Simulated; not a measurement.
Start from `O=C=NB(N=C=O)N=C=O` and change one element to get `O=C=[N][Ga]([N]=C=O)[N]=C=O`.

PBE0-D4/def2-TZVP geometries, multiplicity 1. Each molecule was computed in one conformer, which needn't be the lowest.

Scalar relativity is left out up to krypton.

```csv
property,`O=C=NB(N=C=O)N=C=O`
size of the dipole moment (PBE/def2-TZVPP) / D,0.00
"ideal-gas entropy at 298 K and 1 bar (rigid rotor, harmonic PBE0-D4/def2-TZVP) / J/(mol·K)",415
HOMO–LUMO gap (PBE0/def2-TZVPP) / eV,7.24
zero-point energy (PBE0-D4/def2-TZVP) / kJ/mol,122.5
HOMO energy (B3LYP/def2-TZVPP) / eV,-8.90
LUMO energy (PBE0/def2-TZVPP) / eV,-1.92
```

Problem. What does the change do to each property? (Best estimate.)

Solution. Computed: 
| property | `O=C=[N][Ga]([N]=C=O)[N]=C=O` | shift |
| --- | --- | --- |
| size of the dipole moment (PBE/def2-TZVPP) / D | 0.00 | 0.00 |
| ideal-gas entropy at 298 K and 1 bar (rigid rotor, harmonic PBE0-D4/def2-TZVP) / J/(mol·K) | 465 | 50 |
| HOMO–LUMO gap (PBE0/def2-TZVPP) / eV | 7.34 | 0.10 |
| zero-point energy (PBE0-D4/def2-TZVP) / kJ/mol | 107.1 | -15.4 |
| HOMO energy (B3LYP/def2-TZVPP) / eV | -8.91 | -0.01 |
| LUMO energy (PBE0/def2-TZVPP) / eV | -1.82 | 0.10 |

Modes under 60 cm⁻¹, often nearly free rotors, make the harmonic entropy too high.

B3LYP here is the variant with VWN-RPA as its local correlation; programs differ in this.

Positive LUMOs are unbound, so they and the gaps depend on the basis.

Wall times of runs on species here (10 atoms): PBE0-D4/def2-TZVPP single point (2 runs), 1.7 to 7.5 s each; PBE0-D4/def2-TZVP relaxation (2 runs), 14 to 58 s each; PBE0-D4/def2-TZVP vibrational analysis (2 runs), 84 s to 3.5 min each. They ran on one NVIDIA H100 GPU, with 2 threads of AMD EPYC 7R13. The hosts and some GPUs were shared, and the program was a development build.
